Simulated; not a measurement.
All-electron atom: At55+ in [Ar] 3d10 4s2.

All-electron calculation, scalar-relativistic Kohn-Sham, LDA (Slater exchange, VWN5 correlation), spin-polarised, spherical densities, finite nucleus; Fermi nuclear charge, rms radius 5.5391 fm. Program: a radial shooting solver on a logarithmic mesh with Libxc functionals.

Energy parts (eV):
total: -556455.91
kinetic: 643436.30
electron-nucleus: -1286843.27
Hartree: 94466.94
exchange-correlation: -7515.88

Orbitals (lengths in bohr, moments of r in powers of bohr; <r^-3> diverges for s and p1/2):
orbital,occ.,eigenvalue (eV),<r^-3>,<r^4>
1s,2,-98966.85,-,2.959e-07
2s,2,-20493.43,-,0.00004163
2p,6,-17916.96,34310,0.00003522
3s,2,-7201.045,-,0.001372
3p,6,-6462.827,8463,0.001510
3d,10,-5774.423,1011,0.001107
4s,2,-3560.176,-,0.01849

The highest occupied level is 4s at -3560.2 eV. The density falls to 0.001 e/bohr^3 at r = 0.77 bohr. For comparison, the ionisation energy in NIST's Atomic Spectra Database is 3573 eV (theoretical). In exact Kohn-Sham theory the highest level is minus the ionisation energy, but local and semilocal functionals leave it too shallow, through self-interaction and a potential that decays too fast; potentials with the right tail come closer. The electron density at the nucleus is 3.8e+06 e/bohr^3 (large components only).

Beside tabulated values, note that scalar-relativistic runs lack spin-orbit coupling.

Cost: the run behind this needed 0.17 s of wall time on one thread (processor not recorded).
